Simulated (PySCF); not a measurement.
Compound: C5H12FOPSi.
Atom-mapped SMILES: `[CH3:1][P@:2]1(=[O:3])[CH2:4][CH2:5][Si@@H:6]([F:7])[CH2:8][CH2:9]1` (hydrogens: H10, H11, H12 on C1; H13, H14 on C4; H15, H16 on C5; H17 on Si6; H18, H19 on C8; H20, H21 on C9)

The same species was optimised twice, with GFN2-xTB and with PBE0-D3(BJ)/def2-SVP (PySCF), and the same property calculations (PySCF, gas phase) were run on both structures.

```csv
coordinate,GFN2-xTB,PBE0-D3(BJ)/def2-SVP,change
P2=O3 (Å),1.468,1.500,+0.032
C1–P2 (Å),1.835,1.813,-0.022
Si6–C8 (Å),1.892,1.875,-0.017
C5–Si6 (Å),1.892,1.875,-0.017
Si6–F7 (Å),1.617,1.630,+0.013
C4–C5 (Å),1.524,1.536,+0.012
C8–C9 (Å),1.525,1.536,+0.011
P2–C4 (Å),1.839,1.832,-0.007
P2–C9 (Å),1.839,1.832,-0.007
C4–P2–C9 (°),106.0,103.8,-2.2
P2–C9–C8 (°),108.3,110.3,+2.0
P2–C4–C5 (°),108.4,110.1,+1.7
C1–P2–O3 (°),113.5,115.1,+1.6
C5–Si6–C8 (°),109.2,107.8,-1.4
C4–C5–Si6 (°),109.9,111.2,+1.3
Si6–C8–C9 (°),110.1,111.3,+1.2
F7–Si6–C8 (°),109.0,110.2,+1.2
```

Rotational constants: A = 2296, B = 777.0, C = 705.8 MHz (GFN2-xTB) against A = 2326, B = 755.2, C = 694.0 MHz (PBE0-D3(BJ)/def2-SVP). Point groups within 0.08 Å: Cs and Cs.

On the GFN2-xTB structure: HOMO (eV) -7.57 [PBE0/pcSseg-1]; LUMO (eV) 0.34 [PBE0/pcSseg-1]; dipole (D) 4.50 [PBE0/pcSseg-1]; GIAO shielding of C1 (ppm) 167.0 [PBE0/pcSseg-1]; GIAO shielding of P2 (ppm) 312.2 [PBE0/pcSseg-1]; GIAO shielding of O3 (ppm) 246.1 [PBE0/pcSseg-1]; GIAO shielding of C4/C9 (mean) (ppm) 158.7 [PBE0/pcSseg-1]; GIAO shielding of C5/C8 (mean) (ppm) 178.0 [PBE0/pcSseg-1]; GIAO shielding of Si6 (ppm) 334.1 [PBE0/pcSseg-1]; GIAO shielding of F7 (ppm) 373.5 [PBE0/pcSseg-1].

Task: What do these properties become on the PBE0-D3(BJ)/def2-SVP structure?

Result: 
```csv
property,level,on GFN2-xTB,on PBE0-D3(BJ)/def2-SVP,change
HOMO (eV),PBE0/pcSseg-1,-7.57,-7.45,+0.12
LUMO (eV),PBE0/pcSseg-1,0.34,0.36,+0.02
dipole (D),PBE0/pcSseg-1,4.50,4.66,+0.16
"energy, GFN2-xTB geometry as zero (kcal/mol)",PBE0/pcSseg-1,0.0,-2.7,-2.7
GIAO shielding of C1 (ppm),PBE0/pcSseg-1,167.0,167.2,+0.2
GIAO shielding of P2 (ppm),PBE0/pcSseg-1,312.2,305.2,-7.0
GIAO shielding of O3 (ppm),PBE0/pcSseg-1,246.1,240.9,-5.2
GIAO shielding of C4/C9 (mean) (ppm),PBE0/pcSseg-1,158.7,157.7,-1.0
GIAO shielding of C5/C8 (mean) (ppm),PBE0/pcSseg-1,178.0,177.1,-0.9
GIAO shielding of Si6 (ppm),PBE0/pcSseg-1,334.1,331.8,-2.3
GIAO shielding of F7 (ppm),PBE0/pcSseg-1,373.5,373.6,+0.1
```

The heavy atoms differ by 0.037 Å rms after alignment. Among bonds between heavy atoms P2=O3 changes most (+0.032 Å). Changes are differences of the printed values. Neither structure is proved a minimum here.

Wall times with 21 atoms in the input: PBE0/pcSseg-1 NMR shielding (2 runs), 58 s to 2.3 min each; PBE0-D3(BJ)/def2-SVP geometry optimisation, 1.8 min. They ran on one thread of Arm Neoverse V2 (where recorded). The times give a sense of scale, and aren't a controlled comparison. Some hosts were shared with other jobs.
